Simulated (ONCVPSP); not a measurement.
## As (Z = 33): ONCV pseudisation with PBE, scalar-relativistic reference atom.

ONCVPSP 4.0.1 was run on this input:

```
# ATOM AND REFERENCE CONFIGURATION
# atsym  z   nc   nv     iexc    psfile
  As 33.00    6    2        4      upf
#
#   n    l    f
    1    0    2.00
    2    0    2.00
    2    1    6.00
    3    0    2.00
    3    1    6.00
    3    2   10.00
    4    0    1.75
    4    1    3.25
#
# PSEUDOPOTENTIAL AND OPTIMIZATION
# lmax
    2
#
#   l,   rc,      ep,       ncon, nbas, qcut
    0    1.80    0.00    3    6    3.00
    1    1.45    0.00    4    9    6.60
    2    1.80    0.05    4    7    5.90
#
# LOCAL POTENTIAL
# lloc, lpopt,  rc(5),   dvloc0
    0    5    1.80    0.00
#
# VANDERBILT-KLEINMAN-BYLANDER PROJECTORs
# l, nproj, debl
    0    0    2.60
    1    1    3.00
    2    2    3.80
#
# MODEL CORE CHARGE
# icmod, fcfact, rcfact
    3    4.50    1.75
#
# LOG DERIVATIVE ANALYSIS
# epsh1, epsh2, depsh
   -2.00    5.00    0.02
#
# OUTPUT GRID
# rlmax, drl
    6.00    0.01
#
# TEST CONFIGURATIONS
# ncnf
    4
# nvcnf
#   n    l    f
    2
    4    0    2.00
    4    1    3.00
#
    2
    4    0    2.00
    4    1    2.00
#
    2
    4    0    2.00
    4    1    1.00
#
    2
    4    0    2.00
    4    1    2.50
#
```

Command:

```bash
oncvpsp.x < As.dat > As.out
```

Resulting log (shortened: citation, most of the input echo, consistency checks and plot data are left out):

```
ONCVPSP  (Optimized Norm-Conservinng Vanderbilt PSeudopotential)
scalar-relativistic version 4.0.1

test_data: rc < rc(lloc) for l = 1.  Not allowed.
ERROR: test_data found   1 ERROR; stopping
```

The run stopped because the input breaks a rule of the program: no channel may have a smaller radius than the local channel.

The run took about 0.01 s on one core of a shared server CPU.
